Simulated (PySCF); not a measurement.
Members of one series of related molecules.

All values: PBE0/pcSseg-1 (PySCF) at GFN2-xTB geometries, gas phase, one conformer each.

(1) Rank by LUMO energy, highest first.
A. `CO[C@@H]1[C@@H](CO)[Si@H]1SC`
B. `CO[C@@H]1[C@@H](C)[Si@H]1CSC`
C. `C1([C@@H](OC)[Si@H]1SC)=C`
D. `CO[C@@H]1[C@H](C)[Si@H]1SC`
E. `CO[C@@H]1[C@@H]([SiH3])[Si@@H]1SC`

(2) Rank by HOMO–LUMO gap, highest first.
A. `CS[Si@@H]1[C@@H](C)[C@@H]1O[SiH3]`
B. `CO[C@@H]1[C@@H](C)[Si@H]1CSC`
C. `CO[C@@H]1O[C@@H](C)[Si@@H]1SC`
D. `CO[C@@H]1[C@H](C)[Si@H]1SC`
E. `C=C1[C@@H](OC)[Si@H]1SC`

(3) Rank by the lowest Hirshfeld charge on any atom, lowest value first.
A. `CS[Si@@H]1[C@@H](C)[C@@H]1O[SiH3]`
B. `CO[C@@H]1S[Si@H](SC)[C@@H]1C`
C. `CO[C@@H]1[C@@H](C)[Si@H]1CSC`
D. `CO[C@@H]1[C@H]([Si@@H]1SC)[SiH3]`
E. `CO[C@H]1[Si@@H]([C@@H](C)[SiH2]1)SC`
F. `CS[C@@H]1[C@H](C)[Si@H]1SC`

Results:

(1) B (0.34 eV), D (0.03 eV), A (-0.14 eV), E (-0.37 eV), C (-1.00 eV).

(2) C (7.28 eV), B (6.55 eV), A (6.37 eV), D (6.23 eV), E (5.63 eV).

(3) D (-0.218 e), A (-0.206 e), E (-0.192 e), C (-0.162 e), B (-0.147 e), F (-0.126 e).

All values together:

```tsv
SMILES	change	formula	μ (D)	HOMO (eV)	LUMO (eV)	lowest IAO charge (e)	highest IAO charge (e)	lowest Hirshfeld charge (e)	highest Hirshfeld charge (e)
CO[C@@H]1[C@H](C)[Si@H]1SC	parent	C5H12OSSi	0.82	-6.21	0.03	-0.498 (C)	+0.613 (Si)	-0.122 (O/C)	+0.258 (Si)
CO[C@@H]1O[C@@H](C)[Si@@H]1SC	O inserted into a C-C bond	C5H12O2SSi	1.19	-6.87	0.41	-0.498 (C)	+0.753 (Si)	-0.152 (O)	+0.315 (Si)
C=C1[C@@H](OC)[Si@H]1SC	C-C bond made double	C5H10OSSi	1.93	-6.62	-1.00	-0.493 (C)	+0.703 (Si)	-0.125 (O)	+0.289 (Si)
CO[C@@H]1S[Si@H](SC)[C@@H]1C	S inserted into a Si-C bond	C5H12OS2Si	1.32	-6.77	-0.32	-0.497 (C)	+0.745 (Si)	-0.147 (S)	+0.301 (Si)
CCO[C@@H]1[C@@H](C)[Si@@H]1SC	CH2 inserted into a C-O bond	C6H14OSSi	2.57	-6.15	0.42	-0.499 (C)	+0.710 (Si)	-0.128 (C)	+0.287 (Si)
CO[C@@H]1[SiH2][C@H](C)[Si@H]1SC	SiH2 inserted into a C-C bond	C5H14OSSi2	1.34	-6.55	-0.23	-0.635 (C)	+0.818 (Si)	-0.192 (C)	+0.327 (Si)
CS[Si@@H]1[C@@H](C)[C@@H]1O[SiH3]	C replaced by Si	C4H12OSSi2	1.69	-6.58	-0.21	-0.629 (O)	+0.873 (Si)	-0.206 (O)	+0.385 (Si)
CO[C@@H]1[C@@H]([SiH3])[Si@@H]1SC	C replaced by Si	C4H12OSSi2	1.82	-6.75	-0.37	-0.670 (C)	+0.707 (Si)	-0.218 (C)	+0.304 (Si)
CO[C@@H]1[C@@H](CO)[Si@H]1SC	H on C replaced by OH	C5H12O2SSi	2.31	-6.43	-0.14	-0.551 (O)	+0.628 (Si)	-0.234 (O)	+0.268 (Si)
CO[C@@H]1[C@@H](C)[Si@H]1CSC	CH2 inserted into a Si-S bond	C6H14OSSi	1.41	-6.21	0.34	-0.621 (C)	+0.708 (Si)	-0.162 (C)	+0.296 (Si)
CO[C@@H]1[C@H](C)[Si@@H]1S	terminal C group replaced by H	C4H10OSSi	2.52	-6.44	0.07	-0.409 (C)	+0.702 (Si)	-0.130 (O/S)	+0.289 (Si)
CS[C@@H]1[C@H](C)[Si@H]1SC	O replaced by S	C5H12S2Si	1.61	-5.88	-0.19	-0.499 (C)	+0.655 (Si)	-0.126 (C)	+0.272 (Si)
```

Conformers: `[CH3:1][O:2][C@@H:3]1[C@H:4]([CH3:5])[Si@H:6]1[S:7][CH3:8]` with C1–O2–C3–C4 160°, C4–Si6–S7–C8 -81°; `[CH3:1][O:2][C@@H:3]1[O:4][C@@H:5]([CH3:6])[Si@@H:7]1[S:8][CH3:9]` with C1–O2–C3–O4 -66°, C5–Si7–S8–C9 -46°, O2–C3–O4–C5 -97°, C3–O4–C5–C6 -138°, O4–C5–Si7–S8 129°, O2–C3–Si7–C5 103°; `[CH2:1]=[C:2]1[C@@H:3]([O:4][CH3:5])[Si@H:6]1[S:7][CH3:8]` with C2–C3–O4–C5 -68°, C3–Si6–S7–C8 -44°; `[CH3:1][O:2][C@@H:3]1[S:4][Si@H:5]([S:6][CH3:7])[C@@H:8]1[CH3:9]` with C1–O2–C3–S4 -68°, S4–Si5–S6–C7 64°, O2–C3–S4–Si5 -137°, C3–S4–Si5–S6 128°, S4–Si5–C8–C9 103°, O2–C3–C8–Si5 139°; `[CH3:1][CH2:2][O:3][C@@H:4]1[C@@H:5]([CH3:6])[Si@@H:7]1[S:8][CH3:9]` with C1–C2–O3–C4 178°, C2–O3–C4–C5 -79°, C5–Si7–S8–C9 -32°; `[CH3:1][O:2][C@@H:3]1[SiH2:4][C@H:5]([CH3:6])[Si@H:7]1[S:8][CH3:9]` with C1–O2–C3–Si4 -76°, C5–Si7–S8–C9 167°; `[CH3:1][S:2][Si@@H:3]1[C@@H:4]([CH3:5])[C@@H:6]1[O:7][SiH3:8]` with C1–S2–Si3–C4 98°, C4–C6–O7–Si8 73°; `[CH3:1][O:2][C@@H:3]1[C@@H:4]([SiH3:5])[Si@@H:6]1[S:7][CH3:8]` with C1–O2–C3–C4 -76°, C4–Si6–S7–C8 -99°; `[CH3:1][O:2][C@@H:3]1[C@@H:4]([CH2:5][OH:6])[Si@H:7]1[S:8][CH3:9]` with C1–O2–C3–C4 160°, C3–C4–C5–O6 -60°, C4–C5–O6–H -46°, C4–Si7–S8–C9 -87°; `[CH3:1][O:2][C@@H:3]1[C@@H:4]([CH3:5])[Si@H:6]1[CH2:7][S:8][CH3:9]` with C1–O2–C3–C4 158°, C4–Si6–C7–S8 165°, Si6–C7–S8–C9 -66°; `[CH3:1][O:2][C@@H:3]1[C@H:4]([CH3:5])[Si@@H:6]1[SH:7]` with C1–O2–C3–C4 -89°, C4–Si6–S7–H -62°; `[CH3:1][S:2][C@@H:3]1[C@H:4]([CH3:5])[Si@H:6]1[S:7][CH3:8]` with C1–S2–C3–C4 154°, C4–Si6–S7–C8 -86°.

Task: Give the shifts from the parent, `CO[C@@H]1[C@H](C)[Si@H]1SC`.

Result: 
```tsv
SMILES	change in μ (D)	change in HOMO (eV)	change in LUMO (eV)
CO[C@@H]1O[C@@H](C)[Si@@H]1SC	+0.37	-0.66	+0.38
C=C1[C@@H](OC)[Si@H]1SC	+1.11	-0.41	-1.03
CO[C@@H]1S[Si@H](SC)[C@@H]1C	+0.50	-0.56	-0.35
CCO[C@@H]1[C@@H](C)[Si@@H]1SC	+1.75	+0.06	+0.39
CO[C@@H]1[SiH2][C@H](C)[Si@H]1SC	+0.52	-0.34	-0.26
CS[Si@@H]1[C@@H](C)[C@@H]1O[SiH3]	+0.87	-0.37	-0.24
CO[C@@H]1[C@@H]([SiH3])[Si@@H]1SC	+1.00	-0.54	-0.40
CO[C@@H]1[C@@H](CO)[Si@H]1SC	+1.49	-0.22	-0.17
CO[C@@H]1[C@@H](C)[Si@H]1CSC	+0.59	0.00	+0.31
CO[C@@H]1[C@H](C)[Si@@H]1S	+1.70	-0.23	+0.04
CS[C@@H]1[C@H](C)[Si@H]1SC	+0.79	+0.33	-0.22
```

Cost: 12 timed runs behind this (PBE0/pcSseg-1 NMR shielding; inputs of 17 to 23 atoms) took 17 s to 2.8 min of wall time each (median 24 s), on one thread of AMD EPYC 9R45 or Intel Xeon at 2.5 GHz. The hosts were shared with other jobs.
